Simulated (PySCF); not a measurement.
O₃W, triplet, geometry from GFN2-xTB (such geometries of metal compounds can be far from the true shape) (the multiplicity is a formal guess) (core potentials on W).

Input for PySCF:
```python
from pyscf import gto, scf, dft

mol = gto.Mole()
mol.atom = '''
    W    -0.00000000   -0.00000000   -0.00000000
    O     1.53904904   -0.32151783   -0.68643171
    O    -0.49796156   -0.83029806    1.41628866
    O    -1.04108748    1.15181589   -0.72985695
'''
mol.basis = 'def2-svp'
mol.ecp = {'W': 'def2-svp'}
mol.spin = 2
mol.verbose = 5
mol.build()

mf = dft.UKS(mol)
mf.xc = 'b3lyp'
mf.kernel()
```

Problem. What does this run give for the dipole moment, nuclear repulsion energy?

Solution. 
The dipole moment is 0.11 D and the nuclear repulsion energy is 137.8325 Eh.

These values belong to the state on which the SCF converged, which isn't shown to be the lowest.

Problem. Roughly what does it cost on one core?

Solution. very roughly 15 core-seconds.
